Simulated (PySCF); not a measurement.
Geometries of 2 isomers of C3H7BO2, from PBE0-D3(BJ)/def2-SVP geometry optimisation, gas phase (PySCF). One conformer each, no zero-point energy, no frequencies.

Question: Which is lower in electronic energy at this level?
A.
```xyz
13
angstrom
C      2.261   -0.035   -0.143
C      1.128    0.580    0.203
C     -0.035   -0.055    0.900
B     -1.262   -0.160   -0.092
O     -1.883    0.999   -0.461
O     -1.629   -1.394   -0.543
H      2.434   -1.090    0.096
H      3.057    0.493   -0.675
H      1.002    1.638   -0.064
H     -0.340    0.571    1.757
H      0.233   -1.053    1.278
H     -2.596    0.900   -1.099
H     -2.361   -1.405   -1.166
```
B.
```xyz
13
angstrom
O      1.067    1.604   -0.185
B      1.172    0.246   -0.216
O      2.409   -0.292   -0.450
C     -0.113   -0.608    0.014
C     -1.438   -0.076   -0.494
C     -1.171   -0.088    0.967
H      1.919    2.026   -0.339
H      2.398   -1.252   -0.456
H     -0.011   -1.699   -0.013
H     -1.422    0.888   -1.010
H     -2.151   -0.798   -0.900
H     -0.972    0.868    1.459
H     -1.696   -0.818    1.587
```

Answer: B. That is cyclopropylboronic acid, `OB(O)C1CC1`, 4.3 kcal/mol below the other.

| SMILES | atoms numbered as above | E (Eh) | relative (kcal/mol) | relative (kJ/mol) | dipole (D) |
| --- | --- | --- | --- | --- | --- |
| OB(O)C1CC1 | [OH:1][B:2]([OH:3])[CH:4]1[CH2:5][CH2:6]1 | -293.37885 | 0.0 | 0.0 | 1.37 |
| C=CCB(O)O | [CH2:1]=[CH:2][CH2:3][B:4]([OH:5])[OH:6] | -293.37196 | 4.3 | 18.1 | 3.02 |

As drawn, the lower has a three-membered ring, which the higher lacks; the higher has a C=C bond outside aromatic rings, which the lower lacks.

Time and hardware: of two timed runs behind this (PBE0-D3(BJ)/def2-SVP geometry optimisation; inputs of 13 atoms), the shorter took 22 s of wall time and the longer 36 s, on one thread of Arm Neoverse V2 or Intel Xeon Platinum 8488C. The hosts were shared, so the times are rough.
